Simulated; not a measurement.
Reaction (formal exchange of groups at the Si–C bond): `S=C[SiH2]S` + `N[SiH2][AlH2]` → `N[SiH2][AlH][SiH2]S` + `C=S`

Program: an electronic-structure code. Geometries: PBE0-D4/def2-TZVP. ΔE: electronic, gas phase. CCSD(T)/CBS is the MP2 limit (def2-TZVPP, def2-QZVPP) plus CCSD(T) − MP2 in def2-TZVPP, frozen cores. This one scheme is used for every species. DFT in def2-TZVPP. B3LYP here is the variant with VWN-RPA as its local correlation; programs differ in this. HSE06 is defined as in plane-wave codes. One conformer a species, not always the lowest. Close contacts that the SMILES don't draw, and that count in the energies: S···Al 2.50 Å in `N[SiH2][AlH][SiH2]S`.

Is it downhill or uphill in electronic energy at CCSD(T)/CBS, and by how much? (An estimate is asked.)

The program gave: Downhill: ΔE = -0.24 eV.

What do these levels give: BLYP-D4, PBE0-D4, B3LYP-D4, HSE06-D4, ωB97X-V, r2SCAN, B3LYP, CAM-B3LYP, HF/def2-SVP, HF/def2-TZVPP, SCS-MP2/def2-TZVPP, CCSD/def2-TZVPP? (Estimate.)

The program gave: BLYP-D4 -0.24, PBE0-D4 -0.40, B3LYP-D4 -0.22, HSE06-D4 -0.40, ωB97X-V -0.23, r2SCAN -0.34, B3LYP -0.17, CAM-B3LYP -0.13, HF/def2-SVP 0.02, HF/def2-TZVPP 0.09, SCS-MP2/def2-TZVPP -0.14, CCSD/def2-TZVPP -0.21 eV.

Largest T1 diagnostic among the species: 0.016.

Leaving LDA and LC-ωPBE aside and taking each functional with its dispersion term where it has one, the values, not all of them listed here, spread over 0.28 eV, from PBE-D4 to CAM-B3LYP-D4. LDA lies −0.08 eV from PBE without D4. At CCSD(T), def2-SVP lies −0.06 eV from the extrapolated value and def2-TZVPP −0.02 eV.

Wall-clock times of runs on species here (4 to 13 atoms): PBE-D4/def2-TZVPP single point (4 runs), 0.7 to 3.2 s each; B3LYP-D4/def2-TZVPP single point (4 runs), 0.85 to 6 s each; MP2/def2-QZVPP single point (3 runs), 12 to 21 s each; PBE0-D4/def2-TZVP vibrational analysis (4 runs), 12 s to 3.9 min each. They ran on 2 to 4 threads of various AMD EPYC and Arm Neoverse processors (where recorded). Some hosts were shared, and the program was a development build.
